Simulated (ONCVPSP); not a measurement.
## americium (Am): excitation energies, all-electron against ONCV

Am, optimised norm-conserving Vanderbilt (ONCV), made with ONCVPSP 4.0.1 (LDA (Perdew-Wang 92), scalar-relativistic). Core [Xe] 4f14 5d10, reference 5f7 6s2 6p6 (charge +2). Waves: 6s: rc 2.00 bohr, ncon 4, nbas 8, qcut 6.3 1/bohr, 2 projectors, debl 3.1 Ha; 6p: rc 2.65 bohr, ncon 3, nbas 7, qcut 4.6 1/bohr, 1 projector; d scattering state at 0.03 Ha: rc 2.55 bohr, ncon 4, nbas 8, qcut 3.2 1/bohr, 1 projector; 5f: rc 1.50 bohr, ncon 4, nbas 8, qcut 12 1/bohr, 2 projectors, debl 0.4 Ha. Local part: polynomial inside 1.45 bohr (lpopt 5, dvloc0 -1 Ha). Core correction: none.

In the d channel the program set the typed energies aside and used 0.050 Ha. In the f channel the program set the typed energies aside and used -0.599, 0.250 Ha.

Energies are relative to the spin-unpolarised reference configuration 5f7 6s2 6p6; without spin polarisation the order of configurations can differ from experiment.

```json
{"valence configuration": "5f7 6s2 6p6 7s1", "charge": "+1", "ΔE all-electron (eV)": "-12.133", "error AE − PS (meV)": "+9.3"}
{"valence configuration": "5f6 6s2 6p6", "charge": "+3", "ΔE all-electron (eV)": "22.937", "error AE − PS (meV)": "+256"}
```

Task: What are ΔE and the potential's error for 5f7 6s2 6p6 7s2?

Result: ΔE = -18.774 eV all-electron; the error (AE − PS) is +15 meV.

Task: What are ΔE and the potential's error for 5f8 6s2 6p6?

Result: ΔE = -10.491 eV all-electron; the error (AE − PS) is +40 meV.

Levels in the configuration 5f8 6s2 6p6:

```
level  all-electron (eV)  pseudo (eV)
   5f             -5.140       -5.223
   6s            -53.617      -53.639
   6p            -26.224      -26.167
```

Note: ghosts flagged at negative energy: s at -59.6 eV, p at -19.3 eV; no localised positive-energy state flagged. A true bound ghost makes a file unfit for plane-wave use.

Timing: the ONCVPSP run behind this took 6.4 s on one thread (processor not recorded).
